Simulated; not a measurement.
Compare A (`C[C](=O)[GaH][SiH3]`) with its isomer B (`[SiH3]O/C=[CH]\[GaH2]`).

Program: an electronic-structure code. Geometries: PBE0-D4/def2-TZVP. ΔE: electronic, gas phase. CCSD(T)/CBS adds triple-zeta CCSD(T) − MP2 to the extrapolated MP2 energy (def2 sets, frozen cores). Functionals use def2-TZVPP. B3LYP here is the variant with VWN-RPA as its local correlation; programs differ in this. For Ga outer-core shells are correlated without core-valence functions, which leaves a few kJ/mol of doubt a bond. Scalar relativity is left out up to krypton. Each species was taken in one conformer, which may not be the lowest. Close contacts that the SMILES don't draw, and that count in the energies: H···Ga 2.02 Å in `[SiH3]O/C=[CH]\[GaH2]`.

Question: Which is lower in electronic energy at CCSD(T)/CBS, and by how much? (Estimate.)

Answer: the program gave: B, by 51.7 kJ/mol.

Question: Give E(B) − E(A) in kJ/mol with PBE0-D4, CCSD(T)/def2-TZVPP, HF/def2-TZVPP, MP2/def2-TZVPP, B2PLYP, LDA (SPW92), B3LYP. (Estimate.)

Answer: The calculation gave: PBE0-D4 -34.0, CCSD(T)/def2-TZVPP -50.0, HF/def2-TZVPP -47.4, MP2/def2-TZVPP -59.1, B2PLYP -40.3, LDA (SPW92) -47.6, B3LYP -29.4. None reverses the order clearly.

Question: Does the order hold for the free energy at 298.15 K (harmonic terms from PBE0-D4)? (An estimate is asked.)

Answer: Computed: Yes: G(B) − G(A) = -42.8 kJ/mol, for one conformer each. Modes under 60 cm⁻¹, often nearly free rotors, make the harmonic entropy too high.

Largest T1 diagnostic: 0.017.

The D4 term adds −10.2 kJ/mol with B3LYP and −5.0 kJ/mol with PBE0; it sums over pairs of atoms, weighted by their polarisabilities, and B3LYP, whose exchange is more repulsive, gets the larger term. At CCSD(T), def2-SVP lies +32.3 kJ/mol from the extrapolated value and def2-TZVPP +1.7 kJ/mol.

Wall times of runs on species here (12 atoms): PBE0-D4/def2-TZVPP single point (2 runs), 4.4 to 6 s each; CCSD(T)/def2-SVP single point (2 runs), 14 to 15 s each; PBE0-D4/def2-TZVP relaxation (2 runs), 2 to 2.1 min each; PBE0-D4/def2-TZVP vibrational analysis (2 runs), 4 to 5 min each; CCSD(T)/def2-TZVPP single point (2 runs), 6.4 to 7.2 min each. They ran on 4 threads of Arm Neoverse V1 or Arm Neoverse V2. The hosts were shared, and the program was a development build.
